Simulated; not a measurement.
Input (RI-MP2/def2-TZVPP): A basis named .json is the Basis Set Exchange file of that set.

Input:
```yaml
crystal:
  periodic: [false, false, false]
  atoms:
    - {symbol: Na, position_ang: [-0.00000000, -0.00000000, -0.90343180]}
    - {symbol: F, position_ang: [0.00000000, 0.00000000, 1.10419443]}
basis:
  gaussian:
    orbitals: def2-TZVPP
    fitting: {mean_field: def2-universal-jkfit, correlation: def2-TZVPP-RIFIT.json}
total_charge: -1
magnetization: {spin_polarized: true, initial_magnetization: 1}
correlation: {method: mp2, electrons: outside_noble_gas}
```

End of the output:

```
integrals: 0.01 GiB planned
189 factors; integrals over basis functions are off by at most 1.6e0 eV
175 factors; integrals over basis functions are off by at most 1.1e0 eV
mean field: 0.08 GiB planned
mean field evaluation 1: about -7108.8944 eV, gradient 2.9e1 eV
mean field evaluation 2: about -7110.7248 eV, gradient 2.6e1 eV
mean field evaluation 4: about -7112.5053 eV, gradient 1.3e0 eV
mean field evaluation 8: about -7112.5524 eV, gradient 2.2e-6 eV
mean field evaluation 16: about -7108.5232 eV, gradient 1.1e0 eV
mean field -7112.55243761 eV, -261.3814810211 hartree, gradient 2.2e-6 eV, S^2 0.750065; 3 other end points of the search recorded, 0 dependent functions left out
6 core orbitals not correlated
reference -7112.55243761 eV, -261.3814810211 hartree; 5, 4 occupied and 52, 53 virtual orbitals, 175 factors
second order -7.51209949 eV of doubles, -0.00000000 eV of singles
Total energy: -7120.06453710 eV, -261.6575455854 hartree
```
